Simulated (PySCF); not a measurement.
States of one metal complex from SC-NEVPT2 in the d shell, PySCF, above the ground state:

```
2S+1  degeneracy  energy / cm⁻¹  f (electric dipole)
   4           1              0                    –
   4           3           7286                    0
   4           3          12157                    0
   2           2          14088                    –
   2           3          14986                    –
   2           3          19021                    –
   2           1          19263                    –
   4           3          20670                    0
   2           3          21843                    –
   2           3          22518                    –
   2           2          23729                    –
   2           3          26396                    –
```

Which of these complexes, all computed at model or optimised geometries, gave the data?
A. CoCl2 (d7, linear)
B. [Co(NCH)4]2+ (d7, tetrahedral)
C. [VI3]- (d3, trigonal planar)
D. [VCl6]4- (d3, octahedral)

D. [VCl6]4- (d3, octahedral) has 4A2g, then 4T2g at 7286, 4T1g at 12157 cm⁻¹ (NEVPT2). The others: CoCl2 (d7, linear) has 4Φg, then 4Δg at 137, 4Σg- at 1919 cm⁻¹ (NEVPT2); [VI3]- (d3, trigonal planar) has 4A1'', then 4A2'' at 48, 4A2' at 914 cm⁻¹ (NEVPT2); [Co(NCH)4]2+ (d7, tetrahedral) has 4A2, then 4T2 at 4563, 4T1 at 7908 cm⁻¹ (NEVPT2).

On [VCl6]4-: NEVPT2 lifts 4T2g from 6159 to 7286 cm⁻¹; on the d shell alone it tends to overshoot states that fill the eg-type orbitals.

Cost: 4 timed runs behind this (inputs of 3 to 13 atoms) took 3.8 to 26 s of wall time each, on one thread of various Arm Neoverse and Intel Xeon processors. The hosts were shared, so the times are rough.
